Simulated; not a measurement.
Species: Lr LXXXI. Configuration: [Ar] 3d5. Calculated with a radial shooting solver on a logarithmic mesh with Libxc functionals: scalar-relativistic Kohn-Sham, PBE, spin-polarised, spherical densities, finite nucleus; open shells are filled with parallel spins first (spin-orbit coupling, left out, can overturn this in heavy ions); Fermi nuclear charge, rms radius 5.95 fm (estimated from 0.836 A^(1/3) + 0.57 fm).

Unscreened Slater integrals over Kohn-Sham orbitals (eV). They are taken over the spin-up orbitals. Empty in this configuration: 4s.

| integral | value |
|---|---|
| F0(3d,3d) | 217.85 |
| F2(3d,3d) | 112.57 |
| F4(3d,3d) | 72.817 |
| F0(3d,3p) | 203.76 |
| F2(3d,3p) | 97.733 |
| G1(3d,3p) | 104.80 |
| G3(3d,3p) | 70.115 |
| F0(3d,3s) | 208.66 |
| G2(3d,3s) | 89.096 |
| F0(3d,2p) | 275.83 |
| F2(3d,2p) | 82.840 |
| G1(3d,2p) | 78.202 |
| G3(3d,2p) | 44.937 |
| F0(3d,4s) | 130.50 |
| G2(3d,4s) | 13.559 |
| F0(3p,3p) | 196.04 |
| F2(3p,3p) | 97.157 |
| F0(3p,3s) | 199.64 |
| G1(3p,3s) | 129.74 |
| F0(3p,2p) | 260.76 |
| F2(3p,2p) | 66.719 |
| G0(3p,2p) | 27.383 |
| G2(3p,2p) | 30.126 |
| F0(3p,4s) | 128.13 |
| G1(3p,4s) | 14.003 |
| F0(3s,3s) | 203.96 |
| F0(3s,2p) | 265.57 |
| G1(3s,2p) | 28.662 |
| F0(3s,4s) | 129.21 |
| G0(3s,4s) | 10.692 |
| F0(2p,2p) | 539.11 |
| F2(2p,2p) | 251.73 |
| F0(2p,4s) | 148.76 |
| G1(2p,4s) | 8.5640 |
| F0(4s,4s) | 105.36 |

Derived for the open shells (J is the average intra-shell exchange parameter used in DFT+U). 3d: Racah B = F2/49 - 5 F4/441 = 1.472 eV, C = 35 F4/441 = 5.779 eV, C/B = 3.93, F4/F2 = 0.647, J = (F2 + F4)/14 = 13.24 eV.

Timing: the calculation behind this needed 0.1 s of wall time on one thread (processor not recorded).
